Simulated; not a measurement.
A search over several starts for the lowest SCF solution of C₂H₁₀AlB⁺, that is Me2Al(BH4) with one electron fewer at the given spin, in a small basis.

```yaml
crystal:
  periodic: [false, false, false]
  atoms:
    - {symbol: Al, position_ang: [-0.172266, 0.049075, 0.023669]}
    - {symbol: C, position_ang: [-0.511347, 1.958271, 0.200283]}
    - {symbol: C, position_ang: [-1.490264, -1.383179, 0.077410]}
    - {symbol: H, position_ang: [1.074032, -0.274308, -1.195124]}
    - {symbol: B, position_ang: [1.914607, -0.549843, -0.265635]}
    - {symbol: H, position_ang: [1.318483, -0.416681, 0.862763]}
    - {symbol: H, position_ang: [0.407078, 2.561265, 0.111068]}
    - {symbol: H, position_ang: [-1.219576, 2.316793, -0.567699]}
    - {symbol: H, position_ang: [-0.970104, 2.197354, 1.176297]}
    - {symbol: H, position_ang: [-2.235602, -1.275394, -0.730216]}
    - {symbol: H, position_ang: [-1.035035, -2.381470, -0.025578]}
    - {symbol: H, position_ang: [-2.059673, -1.374498, 1.023362]}
    - {symbol: H, position_ang: [2.198671, -1.718810, -0.380220]}
    - {symbol: H, position_ang: [2.780998, 0.291425, -0.310380]}
basis:
  gaussian: {orbitals: def2-SVP}
total_charge: 1
magnetization: {spin_polarized: true, initial_magnetization: 1}
hamiltonian: {xc: pbe0, dispersion: d4}
output: {orbitals: {seedname: orbitals}}
```

```sh
$ dft run in.yaml --threads 4 --pin off --events-out ev --progress --plain --max-ram 3916MiB
```

Shortened log:

```
Functional definition: PBE0
1276 factors; their error is unknown
mean field evaluation 1: about -9475.9752 eV, gradient 5.1e1 eV
mean field evaluation 2: about -9470.5504 eV, gradient 5.6e1 eV
mean field evaluation 4: about -9488.8143 eV, gradient 1.0e1 eV
mean field evaluation 8: about -9489.6401 eV, gradient 1.3e-1 eV
mean field evaluation 16: about -9489.7338 eV, gradient 7.5e-4 eV
mean field -9489.73377745 eV, -348.7412839487 hartree, gradient 2.3e-5 eV, S^2 0.760450; 4 other end points of the search recorded, 0 dependent functions left out
reference -9489.73380805 eV, -348.7412850733 hartree; 20, 19 occupied and 90, 91 virtual orbitals, 1276 factors
Total energy: -9489.89987569 eV, -348.7473879465 hartree
```

It took 2.9 s on 4 threads of Arm Neoverse V2 on a shared host.
